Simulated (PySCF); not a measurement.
Al2(mu-H)2(Me)4 (C4H14Al2), SMILES [CH3][AlH][CH3].[CH3][AlH][CH3] (of the two monomers; the molecule is their bridged dimer), neutral, multiplicity 1.

Coordinates come from a B3LYP-D3(BJ)/def2-SVP optimisation. The isomer is the one that the SMILES or the coordinates give; other isomers of the formula were not compared.

These are B3LYP-D3(BJ)/def2-SVP in PySCF values and carry that method's errors.

Frequencies are harmonic and unscaled.

| mode | ν (cm⁻¹) | IR (km/mol) | moving atoms (share of kinetic energy) |
|---|---|---|---|
| 1 | 56 | 0.4 | C 65 %, H 30 % |
| 2 | 78 | 0.0 | C 58 %, H 42 % |
| 3 | 91 | 0.0 | H 99 % |
| 4 | 94 | 0.0 | H 97 % |
| 5 | 98 | 0.0 | H 91 %, C 9 % |
| 6 | 101 | 0.0 | H 97 % |
| 7 | 130 | 0.0 | C 64 %, H 35 % |
| 8 | 158 | 13.1 | C 37 %, H 35 %, Al 28 % |
| 9 | 159 | 4.1 | Al 40 %, H 37 %, C 23 % |
| 10 | 161 | 0.0 | C 44 %, Al 35 %, H 21 % |
| 11 | 173 | 0.0 | Al 66 %, H 24 %, C 11 % |
| 12 | 330 | 0.0 | Al 58 %, C 27 %, H 15 % |
| 13 | 538 | 0.0 | H 93 % |
| 14 | 562 | 34.0 | C 64 %, H 22 %, Al 15 % |
| 15 | 574 | 1.2 | H 87 %, C 12 % |
| 16 | 588 | 0.0 | C 52 %, H 24 %, Al 24 % |
| 17 | 610 | 0.0 | H 74 %, C 24 % |
| 18 | 625 | 0.0 | H 82 %, C 18 % |
| 19 | 645 | 0.0 | H 74 %, C 17 %, Al 9 % |
| 20 | 687 | 37.1 | C 38 %, Al 37 %, H 25 % |
| 21 | 701 | 73.8 | H 73 %, C 21 % |
| 22 | 705 | 0.0 | Al 47 %, C 31 %, H 22 % |
| 23 | 722 | 292.2 | H 70 %, C 22 %, Al 8 % |
| 24 | 753 | 0.0 | H 62 %, C 21 %, Al 16 % |
| 25 | 766 | 0.0 | H 92 %, C 8 % |
| 26 | 876 | 373.0 | H 84 %, Al 11 % |
| 27 | 1216 | 1.6 | H 80 %, C 20 % |
| 28 | 1218 | 0.0 | H 78 %, C 21 % |
| 29 | 1222 | 59.7 | H 79 %, C 21 % |
| 30 | 1222 | 0.0 | H 81 %, C 19 % |
| 31 | 1273 | 334.5 | H 94 % |
| 32 | 1374 | 0.0 | H 98 % |
| 33 | 1425 | 0.0 | H 95 % |
| 34 | 1425 | 0.0 | H 95 % |
| 35 | 1428 | 20.2 | H 96 % |
| 36 | 1428 | 0.0 | H 95 % |
| 37 | 1430 | 0.5 | H 95 % |
| 38 | 1433 | 0.0 | H 96 % |
| 39 | 1437 | 0.0 | H 97 % |
| 40 | 1438 | 2.2 | H 96 % |
| 41 | 1470 | 1273.8 | H 97 % |
| 42 | 1522 | 0.0 | H 100 % |
| 43 | 3015 | 0.0 | H 97 % |
| 44 | 3015 | 16.7 | H 97 % |
| 45 | 3016 | 8.6 | H 97 % |
| 46 | 3016 | 0.0 | H 97 % |
| 47 | 3097 | 0.0 | H 91 %, C 9 % |
| 48 | 3097 | 0.0 | H 91 %, C 9 % |
| 49 | 3098 | 0.0 | H 91 %, C 9 % |
| 50 | 3098 | 38.6 | H 91 %, C 9 % |
| 51 | 3107 | 0.0 | H 91 %, C 9 % |
| 52 | 3107 | 34.1 | H 91 %, C 9 % |
| 53 | 3108 | 0.0 | H 91 %, C 9 % |
| 54 | 3109 | 8.7 | H 91 %, C 9 % |
